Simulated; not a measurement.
Reactions of C$_{3}$H$_{9}$GeN (`C=CC[NH][GeH3]`).

Computed with an electronic-structure code on PBE0-D4/def2-TZVP structures; ΔE is electronic, products minus reactants. CBS: MP2 limit from def2 TZ/QZ plus the TZ coupled-cluster correction, frozen cores. This one scheme is used for every species. DFT in def2-TZVPP. Triplets are unrestricted, without spin–orbit coupling. For Ge outer-core shells are correlated without core-valence functions, which leaves a few kJ/mol of doubt a bond. Scalar relativity is left out up to krypton. One conformer a species, not always the lowest.

| reaction | MP2/CBS(def2) (eV) | r2SCAN-D4 (eV) | CCSD(T)/CBS(def2) (eV) |
| --- | --- | --- | --- |
| `C=CC[NH][GeH3]` + `BN(CC)[SiH2]Cl` → `CC[N]([GeH3])[SiH2]Cl` + `BNCC=C` | -0.30 | -0.30 | -0.30 |
| `C=CC[NH][GeH3]` + `C[SiH2]N[SiH2]Cl` → `C[SiH2][NH][GeH3]` + `C=CCN[SiH2]Cl` | -0.01 | -0.03 | -0.01 |
| `C=CC[NH][GeH3]` + `F[Si](F)(Cl)[SiH2]Cl` → `F[Si](F)(Cl)[GeH3]` + `C=CCN[SiH2]Cl` | -0.97 | -0.98 | -0.95 |
| `C=CC[NH][GeH3]` + `BNC(=O)S` → `O=C(S)[NH][GeH3]` + `BNCC=C` | -0.59 | -0.60 | -0.58 |
| `C=CC[NH][GeH3]` → `C=CCN` + `[GeH2]` | 2.03 | 1.94 | 1.83 |
| `C=CC[NH][GeH3]` + `C=N[SiH2]Cl` → `C=[N][GeH3]` + `C=CCN[SiH2]Cl` | -0.14 | -0.16 | -0.14 |
| `C=CC[NH][GeH3]` + `[OH][GeH2][F]` → `[F][GeH2][O][GeH3]` + `C=CCN` | -0.24 | -0.27 | -0.26 |
| `C=CC[NH][GeH3]` + `O=CO` → `C=COC=O` + `C[NH][GeH3]` | 0.63 | 0.51 | 0.59 |
| `C=CC[NH][GeH3]` + H₂ → `C=CC` + `[NH2][GeH3]` | -0.92 | -0.97 | -0.95 |
| `C=CC[NH][GeH3]` → `C=C[NH][GeH3]` + `[CH2]` (triplet) | 4.37 | 3.91 | 4.27 |

Largest T1 diagnostic: 0.016, for `BNC(=O)S`.

Wall times of runs on species here (2 to 16 atoms): PBE0-D4/def2-TZVPP single point (25 runs), 0.05 to 17 s each on 2 to 4 threads, plus one NVIDIA H100 GPU for 3 of the runs; PBE0-D4/def2-TZVP vibrational analysis (22 runs), 0.15 s to 4.9 min each on 2 to 4 threads, plus one NVIDIA H100 GPU for one of the runs. They ran on various AMD EPYC, Arm Neoverse and Intel Xeon processors (where recorded). Some hosts and some GPUs were shared, so the times are rough. The program was a development build.
